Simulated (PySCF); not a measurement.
Species: C7H12P (charge +1).
Numbering: `[CH2:1]=[CH:2][P+:3]1([CH3:4])[CH2:5][CH:6]=[CH:7][CH2:8]1` (hydrogens: H9, H10 on C1; H11 on C2; H12, H13, H14 on C4; H15, H16 on C5; H17 on C6; H18 on C7; H19, H20 on C8)

Level: PBE0/pcSseg-1 and PBE0/def2-SVPD in PySCF, non-relativistic, on one gas-phase PBE0-D3(BJ)/def2-SVP geometry that isn't relaxed in the solvent. The solvent is an IEF-PCM continuum (Bondi radii, 1.10 Å for H, scaled by 1.2). Only the electrostatic response of the medium enters.

Gas phase at PBE0/pcSseg-1: HOMO -11.69 eV, LUMO -5.59 eV.

Task: What does the continuum do to the energy and the frontier levels at PBE0/pcSseg-1 in chloroform and tetrahydrofuran?

Result: 
```
        solvent      ε  E(solvent) − E(gas) (kcal/mol)  polarisation term (kcal/mol)  distortion of the solute (kcal/mol)  HOMO (eV)  LUMO (eV)
     chloroform  4.711                          -41.18                        -41.56                                 0.38      -8.54      -2.31
tetrahydrofuran  7.426                          -45.34                        -45.85                                 0.51      -8.24      -1.99
```

The first energy column is the sum of the next two and covers electrostatics alone. From chloroform to tetrahydrofuran the lowering changes by a factor 1.10, Born's factor 1 − 1/ε by 1.10 and ε itself by 1.6.

Task: Which radius a makes Born's formula ΔE = −(q²/2a)(1 − 1/ε) give the value in tetrahydrofuran?

Result: a = q²(1 − 1/ε)/(2|ΔE|) = 3.17 Å, with q = +1 e and |ΔE| = 0.0723 Eh; the farthest nucleus lies 3.75 Å from the centroid of the nuclei. The formula assumes a point charge at the centre of a sphere.

Task: Which Mulliken charges (PBE0/pcSseg-1) respond most in chloroform (means over atoms taken as equivalent)?

Result: 
```csv
atoms,environment,gas (e),solvent (e),change
P3,phosphonium phosphorus,+0.626,+0.672,+0.046
C6/C7,alkene CH carbon,-0.125,-0.137,-0.012
H17/H18,vinylic hydrogen,+0.157,+0.146,-0.011
C1,terminal =CH2 carbon,-0.079,-0.090,-0.011
H10,vinylic hydrogen,+0.188,+0.178,-0.010
C5/C8,sp3 carbon bound to phosphorus,-0.372,-0.365,+0.007
H9,vinylic hydrogen,+0.165,+0.170,+0.005
C2,alkene CH carbon,-0.410,-0.413,-0.003
```

Gas phase at PBE0/def2-SVPD: HOMO -11.66 eV, LUMO -5.54 eV.

Task: What does the continuum do to the energy and the frontier levels at PBE0/def2-SVPD in chloroform?

Result: 
| solvent | ε | E(solvent) − E(gas) (kcal/mol) | polarisation term (kcal/mol) | distortion of the solute (kcal/mol) | HOMO (eV) | LUMO (eV) |
| --- | --- | --- | --- | --- | --- | --- |
| chloroform | 4.711 | -40.95 | -41.39 | 0.44 | -8.51 | -2.29 |

Task: How does the static polarisability (PBE0/def2-SVPD, frozen core, with the continuum's full static response) change?

Result: 
```csv
medium,isotropic (au),principal values (au),⟨r²⟩ of the electrons (bohr²)
gas,95.1,"87.3, 96.5, 101.6",1110.1
chloroform,120.6,"112.8, 122.4, 126.6",1111.9
```

The isotropic value in chloroform is 1.27 times the gas-phase one; no cavity-field correction is applied. ⟨r²⟩ is taken about the centre of nuclear charge.

Wall-clock times with 20 atoms in the input: PBE0/pcSseg-1 NMR shielding (3 runs), 40 to 43 s each; TDDFT PBE0/def2-SVPD (2 runs), 63 s to 4.5 min each. They ran on one thread of Arm Neoverse V1. This isn't a like-for-like benchmark. The hosts were shared with other jobs, which can slow a run.
